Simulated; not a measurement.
Input (PBE0/def2-QZVPP):
A basis named .json is the Basis Set Exchange file of that set.

Input:
```yaml
crystal:
  periodic: [false, false, false]
  atoms:
    - {symbol: Mg, position_ang: [-0.00000000, -0.00000000, -0.75643864]}
    - {symbol: O, position_ang: [0.00000000, 0.00000000, 1.13465797]}
basis:
  gaussian:
    orbitals: def2-QZVPP.json
hamiltonian:
  xc: {name: PBE0}
magnetization: {spin_polarized: true, initial_magnetization: 2}
```

Output:

```
Functional definition: PBE0
integrals: 0.03 GiB planned
550 factors; their error is unknown
mean field: 0.37 GiB planned
mean field evaluation 1: about -7482.0653 eV, gradient 2.8e1 eV
mean field evaluation 2: about -7457.5134 eV, gradient 7.5e1 eV
mean field evaluation 4: about -7485.2758 eV, gradient 7.6e-1 eV
mean field evaluation 8: about -7485.3246 eV, gradient 3.2e-2 eV
mean field evaluation 16: about -7484.7736 eV, gradient 6.7e0 eV
mean field -7485.32464839 eV, -275.0806070930 hartree, gradient 3.1e-5 eV, S^2 2.004706; 1 other end points of the search recorded, 0 dependent functions left out
reference -7485.32468164 eV, -275.0806083150 hartree; 11, 9 occupied and 109, 111 virtual orbitals, 550 factors
Total energy: -7485.32468164 eV, -275.0806083150 hartree
```

This is an excited triplet: at this geometry the singlet lies 0.07 eV lower at CCSD(T)/CBS(def2-TZVPPD,def2-QZVPPD).
